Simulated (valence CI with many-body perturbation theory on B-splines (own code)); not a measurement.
Md19+: calculated level list

Method: configuration interaction combined with many-body perturbation theory (CI+MBPT): four valence electrons over a frozen Dirac-Fock core [Xe] 4f14 5d10, a basis of 7 s, 7 p, 7 d, 7 f, 4 g, 2 h functions for each j, with the one-electron correlation potential Σ1 (screened to all orders), the two-electron term Σ2, the three-electron term Σ3, Breit, model QED; selected single and double excitations, second order for the rest, scaled by the run's own slope (own B-spline code, finite nucleus).

No measured levels were compared; by estimate terms of the open shell hold to a few per cent of their energy, and close levels can change places; configurations with another count of f electrons can be misplaced by thousands of cm⁻¹.

Levels 46 to 90 of 210, with energies above the lowest level, (5f5/2^2 6s^2) J=4. "Leading %" is the weight of the configuration and term that name the level; weights of strongly mixed levels are sums over their largest components and can fall short. In the jj column 3d3/2^4 stands for four electrons in 3d with j = 3/2. Lifetimes count E1, E2, E3, M1 and M2 decay at the calculated energies, and are blank where another channel may lead or the interval is too uncertain; long ones can be off by a factor of two.

```
No.  Configuration  Term  J  E (eV)  Leading %  Lifetime  Second component                Leading jj
 46          5f³6s   ¹K°  7  27.751         44    104 ns    20 % 5f³6s ³K°   5f5/2^2 5f7/2 6s (61 %)
 47          5f³6s   ³I°  5  27.958         48   52.5 ns    20 % 5f³6s ¹H°   5f5/2^2 5f7/2 6s (74 %)
 48          5f³6s   ³G°  3  28.006         53   74.9 ns    20 % 5f³6s ⁵D°   5f5/2^2 5f7/2 6s (88 %)
 49          5f³6s   ³I°  6  28.084         52   3.05 μs    24 % 5f³6s ³K°   5f5/2 5f7/2^2 6s (76 %)
 50          5f³6s   ³D°  2  28.210         31    101 ns    18 % 5f³6s ³F°   5f5/2 5f7/2^2 6s (44 %)
 51          5f³6s   ³D°  1  28.211         50   17.3 ns    29 % 5f³6s ³P°   5f5/2^2 5f7/2 6s (74 %)
 52          5f³6s   ⁵G°  5  28.241         38    110 ns    38 % 5f³6s ³H°   5f5/2 5f7/2^2 6s (84 %)
 53          5f³6s   ³G°  4  28.507         46   27.4 ns    20 % 5f³6s ⁵F°   5f5/2 5f7/2^2 6s (68 %)
 54          5f³6s   ³L°  8  28.595         41   3.05 ms    31 % 5f³6s ⁵I°   5f5/2^2 5f7/2 6s (46 %)
 55          5f³6s   ¹G°  4  28.619         28   12.0 ns    24 % 5f³6s ³H°   5f5/2^2 5f7/2 6s (48 %)
 56          5f³6s   ³H°  6  29.132         56    129 ns    32 % 5f³6s ³I°   5f5/2 5f7/2^2 6s (76 %)
 57          5f³6s   ³D°  3  29.137         45   37.0 ns    16 % 5f³6s ³G°   5f5/2 5f7/2^2 6s (85 %)
 58        5f²6s6p   ⁵I°  4  29.312         45   2.57 ns  18 % 5f²6s6p ³H°   5f5/2^2 6s 6p1/2 (77 %)
 59          5f³6s   ³D°  2  29.332         25   34.7 ns    24 % 5f³6s ¹D°   5f5/2 5f7/2^2 6s (46 %)
 60          5f³6s   ⁵D°  4  29.531         43   37.8 ns    14 % 5f³6s ³H°   5f5/2 5f7/2^2 6s (62 %)
 61          5f³6s   ¹H°  5  29.734         40   89.5 ns    29 % 5f³6s ³H°   5f5/2 5f7/2^2 6s (82 %)
 62          5f³6s   ³S°  1  29.747         38   30.6 ns    26 % 5f³6s ³D°   5f5/2 5f7/2^2 6s (89 %)
 63          5f³6s   ³P°  0  29.761         63   97.9 ns    33 % 5f³6s ⁵D°   5f5/2 5f7/2^2 6s (95 %)
 64          5f³6s   ³I°  7  29.768         51   38.0 μs    42 % 5f³6s ³L°   5f5/2 5f7/2^2 6s (86 %)
 65          5f³6s   ⁵D°  4  29.835         33   69.9 ns    30 % 5f³6s ³G°   5f5/2 5f7/2^2 6s (62 %)
 66          5f³6s   ⁵G°  6  29.885         41   34.9 ns    30 % 5f³6s ³I°   5f5/2 5f7/2^2 6s (79 %)
 67          5f³6s   ³F°  3  30.200         55   47.3 ns    26 % 5f³6s ³D°   5f5/2 5f7/2^2 6s (94 %)
 68          5f³6s   ³H°  5  30.352         31   11.9 ns    21 % 5f³6s ¹H°   5f5/2 5f7/2^2 6s (49 %)
 69          5f³6s   ³D°  2  30.447         25   12.7 ns    20 % 5f³6s ¹D°   5f5/2 5f7/2^2 6s (64 %)
 70          5f³6s   ³D°  1  30.741         38   21.9 ns    19 % 5f³6s ⁵D°   5f5/2 5f7/2^2 6s (90 %)
 71          5f³6s   ³I°  7  30.754         84   28.5 ns     8 % 5f³6s ³K°   5f5/2 5f7/2^2 6s (96 %)
 72          5f³6s   ¹D°  2  30.851         20   37.0 ns    19 % 5f³6s ³D°   5f5/2 5f7/2^2 6s (64 %)
 73          5f³6s   ³G°  4  31.069         36    113 ns    34 % 5f³6s ³H°   5f5/2 5f7/2^2 6s (87 %)
 74          5f³6s   ³L°  9  31.119        100   5.39 ms                    5f5/2 5f7/2^2 6s (100 %)
 75        5f²6s6p   ⁵G°  2  31.256         30   2.37 ns    26 % 5f³6s ³D°   5f5/2 5f7/2^2 6s (45 %)
 76        5f²6s6p   ⁵I°  5  31.486         28    614 ps    17 % 5f³6s ³G°   5f5/2^2 6s 6p1/2 (47 %)
 77          5f³6s   ³L°  8  31.534         51   2.09 ms    36 % 5f³6s ³K°   5f5/2 5f7/2^2 6s (58 %)
 78          5f³6s   ⁵D°  3  31.568         26   7.40 ns    20 % 5f³6s ³F°   5f5/2 5f7/2^2 6s (70 %)
 79          5f³6s   ¹I°  6  31.603         52   75.4 ns    25 % 5f³6s ³I°   5f5/2 5f7/2^2 6s (82 %)
 80          5f³6s   ³G°  5  31.680         24   1.01 ns    16 % 5f³6s ¹H°   5f5/2 5f7/2^2 6s (55 %)
 81          5f³6s   ³G°  5  32.029         56   25.5 ns    17 % 5f³6s ¹H°         5f7/2^3 6s (64 %)
 82          5f³6s   ³F°  3  32.048         22    903 ps    20 % 5f³6s ³D°   5f5/2 5f7/2^2 6s (38 %)
 83          5f³6s   ³D°  1  32.049         70   8.08 ns    10 % 5f³6s ³S°   5f5/2 5f7/2^2 6s (71 %)
 84          5f³6s   ³F°  2  32.327         43   13.4 ns    35 % 5f³6s ³D°   5f5/2 5f7/2^2 6s (76 %)
 85          5f³6s   ³D°  3  32.550         29    562 ps  24 % 5f²6s6p ⁵H°   5f5/2^2 6s 6p1/2 (54 %)
 86          5f³6s   ¹L°  8  32.628         80   2.12 ms    16 % 5f³6s ³K°   5f5/2 5f7/2^2 6s (74 %)
 87        5f²6s6p   ³G°  4  32.650         14    394 ps  13 % 5f²6s6p ⁵H°   5f5/2^2 6s 6p1/2 (69 %)
 88          5f³6s   ¹K°  7  32.940         41    208 ns    28 % 5f³6s ³I°         5f7/2^3 6s (85 %)
 89        5f²6s6p   ⁵G°  3  33.081         50    464 ps   9 % 5f²6s6p ⁵F°   5f5/2^2 6s 6p1/2 (51 %)
 90          5f³6s   ³F°  4  33.105         39   8.15 ns    29 % 5f³6s ³G°         5f7/2^3 6s (44 %)
```

Where two levels of one J and parity lie close, their mixing, g and order are uncertain.

Run time: the calculation behind this took 6.8 min (wall time) on one thread of Intel Xeon at 2.3 GHz. The host was shared, so the time is rough.
